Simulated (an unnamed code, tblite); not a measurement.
Cost and result up the ladder for nonaflate, `O=S(=O)([O-])C(F)(F)C(F)(F)C(F)(F)C(F)(F)F` (17 atoms). The state is a singlet with charge -1. Geometry: r2SCAN-D4/def2-SVP.

Cartesian coordinates in Å:
```
O 1.6624 0.1136 2.2964
S 0.3564 -0.5627 2.4468
O 0.2518 -1.9053 1.8328
O -0.3135 -0.3993 3.7521
C -0.7456 0.4608 1.3182
F -1.9552 -0.1369 1.1733
F -0.9612 1.6852 1.8683
C -0.2128 0.7514 -0.1009
F 0.8282 1.5979 -0.0402
F -1.2150 1.3858 -0.7914
C 0.2056 -0.4599 -0.9691
F 1.4114 -0.9016 -0.5929
F -0.7038 -1.4476 -0.8832
C 0.3153 -0.1112 -2.4793
F 0.9529 -1.1076 -3.1089
F -0.8857 0.0237 -3.0447
F 1.0089 1.0134 -2.6773
```

The unnamed code on 4 threads of Arm Neoverse V2 on a shared host; xTB runs through tblite. Times are rough, summed over both states, and most runs start from the orbitals of an earlier one. PBE0-D4/def2-SVP serves as the yardstick here, not as an exact answer. The other state is a triplet.

The xTB rows come from tblite.

xTB has no spin-polarisation term.

| level | functions | wall time |
| --- | --- | --- |
| GFN2-xTB | 73 | – |
| GFN1-xTB | 73 | – |
| PBE-D4/def2-SVP | 242 | 21 s |
| PBE0-D4/def2-SVP (with forces) | 242 | 37 s |

Question: Estimate what each level gives for the vertical triplet (eV).

Answer: 
| level | vertical triplet (eV) | difference from PBE0-D4/def2-SVP (eV) | remarks |
| --- | --- | --- | --- |
| GFN2-xTB | 7.24 | 0.43 | – |
| GFN1-xTB | 7.16 | 0.34 | – |
| PBE-D4/def2-SVP | 6.10 | -0.71 | HOMO above zero (triplet) |
| PBE0-D4/def2-SVP (with forces) | 6.81 | 0.00 | HOMO above zero (triplet) |
